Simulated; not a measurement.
```yaml
crystal:
  periodic: [false, false, false]
  atoms:
    - {symbol: C, position_ang: [-1.433439, -0.145286, 1.662008]}
    - {symbol: B, position_ang: [0.065678, -0.705293, 0.646932]}
    - {symbol: C, position_ang: [1.177660, -0.214998, 0.502743]}
    - {symbol: Si, position_ang: [0.405782, 0.819090, -1.298195]}
    - {symbol: S, position_ang: [-0.778907, -0.367068, -2.550440]}
    - {symbol: H, position_ang: [-2.089452, -0.238537, 0.969882]}
    - {symbol: h, position_ang: [-1.231281, 0.771881, 1.683810]}
    - {symbol: H, position_ang: [-1.453973, -0.550669, 2.241788]}
    - {symbol: H, position_ang: [-0.415979, -1.890764, 0.230379]}
    - {symbol: H, position_ang: [1.430087, 0.727159, 1.037904]}
    - {symbol: H, position_ang: [1.817430, -0.417489, -0.064058]}
    - {symbol: H, position_ang: [2.096129, 0.975954, -1.884031]}
    - {symbol: H, position_ang: [-0.218648, 2.031131, -0.731568]}
    - {symbol: H, position_ang: [0.284989, -1.418206, -2.593243]}
basis:
  gaussian: {orbitals: cc-pVTZ}
hamiltonian: {xc: {name: PBE0-DH}}
```

```sh
$ dft run in.yaml --threads 4 --pin off --events-out ev --progress --plain --max-ram 10444MiB
```

It prints (some lines left out):

```
Error: YAML parse error: error: line 10 column 16: `h` is not an element symbol (H … Og, case-exact)
 8 |     - {symbol: S, position_ang: [-0.778907, -0.367068, -2.550440]}
 9 |     - {symbol: H, position_ang: [-2.089452, -0.238537, 0.969882]}
10 |     - {symbol: h, position_ang: [-1.231281, 0.771881, 1.683810]}
11 |     - {symbol: H, position_ang: [-1.453973, -0.550669, 2.241788]}
12 |     - {symbol: H, position_ang: [-0.415979, -1.890764, 0.230379]}
```

(1) What is wrong with this run?

Answers

(1) An element symbol is wrong. The program refused the input.
